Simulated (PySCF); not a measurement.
Species: ethyldichloroborane, C₂H₅BCl₂.
Structure used (PBE0-D3(BJ)/def2-TZVP), in Å, numbered top down from 1:
```xyz
10
C2H5BCl2 angstrom
C     -1.1936    0.2088   -0.3410
C     -0.0029   -0.5045    0.2815
B      1.3905    0.1785    0.1626
Cl     1.6413    1.6541   -0.7427
Cl     2.7856   -0.5414    0.9432
H     -1.3371    1.1982    0.0977
H     -1.0547    0.3494   -1.4146
H     -2.1142   -0.3594   -0.1938
H     -0.1736   -0.7005    1.3480
H      0.1154   -1.5091   -0.1492
```

The closed-shell ground state was solved at several levels (PySCF, density fitting, gas phase, non-relativistic). One conformer (not necessarily the lowest) at the PBE0-D3(BJ)/def2-TZVP geometry, without solvent, vibrations or thermal averaging.

| level | basis functions | total energy (Eh) | HOMO (eV) | LUMO (eV) | gap (eV) | dipole (D) |
| --- | --- | --- | --- | --- | --- | --- |
| wB97X-D/pcSseg-2 | 264 | -1024.6152 | -10.80 | 0.65 | 11.45 | 1.62 |
| KT3/pcSseg-2 | 264 | -1032.5767 | -7.66 | -2.11 | 5.55 | 1.50 |
| B97-2/pcSseg-2 | 264 | -1024.6842 | -8.66 | -1.20 | 7.46 | 1.58 |

(1) What might PBE0/pcSseg-2 (264 basis functions) give for the same quantities?

(2) Over all these levels, which gives the widest orbital gap and which the narrowest?

(3) In the pcSseg-2 basis, how does the gap go with the fixed share of exact exchange?

(4) How far do the dipole and the HOMO energy spread over the levels?

Results:

(1) Total energy -1024.2133 Eh, HOMO -8.92 eV, LUMO -1.22 eV, gap 7.70 eV, dipole 1.58 D.

(2) wB97X-D/pcSseg-2 (range-separated hybrid) has the widest, 11.45 eV, and KT3/pcSseg-2 (GGA) the narrowest, 5.55 eV. From the narrowest to the widest the HOMO moves by -3.14 eV and the LUMO by +2.76 eV.

(3) KT3 (0 %) 5.55 eV; B97-2 (21 %) 7.46 eV; PBE0 (25 %) 7.70 eV. Each rise in the share widens the gap here.

(4) The dipole runs from 1.50 to 1.62 D (mean 1.57 D) and the HOMO from -10.80 to -7.66 eV.

Note: wB97X-D ran without an empirical dispersion term, which enters the total energy and its gradient alone.

Wall time of the runs with 10 atoms in the input: B97-2/pcSseg-2 NMR shielding, 47 s; KT3/pcSseg-2 NMR shielding, 50 s; wB97X-D/pcSseg-2 NMR shielding, 60 s; PBE0/pcSseg-2 NMR shielding, 65 s. They ran on 2 threads of AMD EPYC. This isn't a like-for-like benchmark. The hosts were shared, so the times are rough.
